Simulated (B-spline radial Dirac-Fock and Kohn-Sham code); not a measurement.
**X-ray scattering factor of Fm⁶⁹⁺**

System: fermium as Fm⁶⁹⁺, configuration 1s2 2s2 2p6 3s2 3p6 3d10 4s2 4p1.

Model: Dirac-Fock densities. Program: an atomic code on a B-spline grid. f₀ is the Fourier transform of the spherical electron density, S the Waller-Hartree incoherent function, and s = sin θ/λ.

```
s (Å⁻¹)      f₀       S
      0  31.000   0.000
   0.08  30.973   0.030
    0.1  30.958   0.046
   0.13  30.929   0.078
   0.15  30.905   0.104
   0.19  30.848   0.166
   0.23  30.778   0.243
   0.29  30.649   0.382
   0.35  30.491   0.551
   0.43  30.237   0.819
   0.53  29.855   1.213
   0.65  29.307   1.761
    0.8  28.503   2.532
   0.99  27.326   3.591
   1.21  25.806   4.861
   1.49  23.740   6.450
   1.83  21.205   8.272
   2.25  18.258  10.352
   2.76  15.134  12.639
   3.39  12.016  15.087
   4.17   9.169  17.619
   5.12   6.958  20.170
   6.29   5.525  22.615
```

f₀ starts at the number of electrons, 31, and has fallen to half at s ≈ 2.70 Å⁻¹. The sum of ⟨r²⟩ over the electrons is 0.5731 bohr².

Values without a named source are computed, but for edge energies of neutral atoms, which are taken from tables.
